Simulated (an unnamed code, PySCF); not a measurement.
Energy difference R1 → P1 + P2, each structure at its B3LYP-D3(BJ)/def2-SVP stationary point, reached from a drawn start (curvature not checked).
R1: C3H10GeO3 (SMILES C[CH](C)[Ge]([OH])([OH])[OH]), charge 0, multiplicity 1.
P1: GeH3O3 (SMILES [OH][Ge]([OH])[OH]), charge 0, multiplicity 2.
P2, C3H7 (SMILES C[CH]C) (charge 0, multiplicity 2):
```xyz
10

C      1.2824     0.1260     0.2003
C      0.0390    -0.0357    -0.6046
C     -1.3027    -0.0412     0.0433
H      1.5192    -0.7872     0.7898
H      1.1867     0.9439     0.9381
H      2.1623     0.3335    -0.4289
H      0.1246    -0.3903    -1.6373
H     -1.4897    -0.9818     0.6071
H     -2.1197     0.0565    -0.6889
H     -1.4024     0.7764     0.7808
```

P less R. No zero-point or thermal terms; singlets are restricted closed shells; open shells are unrestricted; no spin–orbit coupling. One arrangement of each flexible species, with no search for the lowest.

Cores are frozen in the correlated methods. In cc and def2 sets filled d and f shells under p-block atoms count as core.

The values were computed with the unnamed code (Gaussian orbitals); PySCF for the D3/D4 terms. Each number belongs to the level named beside it.

PBE/def2-TZVPP gives 69.51 kcal/mol for the reaction energy.

Task: Predict the shift from PBE, with its sign, for: PBE-D3(BJ)/def2-TZVPP, r2SCAN/def2-TZVPP, PBE0/def2-TZVPP, wB97M-V/def2-TZVPP, MP2/cc-pVQZ, CCSD(T)/cc-pVDZ.

Result: PBE-D3(BJ)/def2-TZVPP 3.22; r2SCAN/def2-TZVPP 0.99; PBE0/def2-TZVPP 3.92; wB97M-V/def2-TZVPP 10.51; MP2/cc-pVQZ 15.98; CCSD(T)/cc-pVDZ 10.10 kcal/mol. 6 of 6 lie above PBE; the widest gap is to MP2/cc-pVQZ.

The unnamed code is a first-principles code.
